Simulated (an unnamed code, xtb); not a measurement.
One start relaxed at several levels (xtb for GFN2-xTB, else the unnamed code in def2-TZVP with def2 ECPs; the unnamed code runs unrestricted): SiI3, start shape: trigonal planar.

```xyz
4

Si     0.0000     0.0000     0.0000
I     -0.1345     1.8744    -1.7205
I     -2.0279    -0.5570     1.4381
I      2.1624    -1.3173     0.2823
```
Charge 0, spin multiplicity 2.

The start has about D3h symmetry, which a relaxation tends to keep; saddle points are then followed down their imaginary modes, and whether a run stops on one can hang on numerical noise. Bonds are judged by distance (1.2 times the sum of covalent radii, 1.32 for bridging hydrogen, 1.5 where pieces are held stiffly; atoms across a flat four-ring of two O, N, S or halogen bridges, and doubly bridged s-block atoms, are not joined).

The multiplicity alone is fixed; the levels may sit in different spatial states.

```csv
level,first stationary point,lowering from it (kcal/mol),final structure,point group,I–Si bonds (Å),lowest mode (cm⁻¹),"rough cost (core-s, shared machine)"
GFN2-xTB,minimum,0.0,"same bonds, pyramidal, angles summing to 327°",C3v,2.494,60,-
PBE0-D3(BJ),"first-order saddle, 604i cm⁻¹",18.9,"same bonds, pyramidal, angles summing to 332°",C3v,2.443,68,600
```

Spin–orbit coupling is left out, which matters for heavy atoms.
GFN2-xTB: The run left the plane of its flat start without a push: numerical noise or an electronic solution of lower symmetry broke it.
GFN2-xTB: This xTB method has no spin polarisation; the multiplicity only sets the occupations.
PBE0-D3(BJ): At the end point <S²> = 0.76.
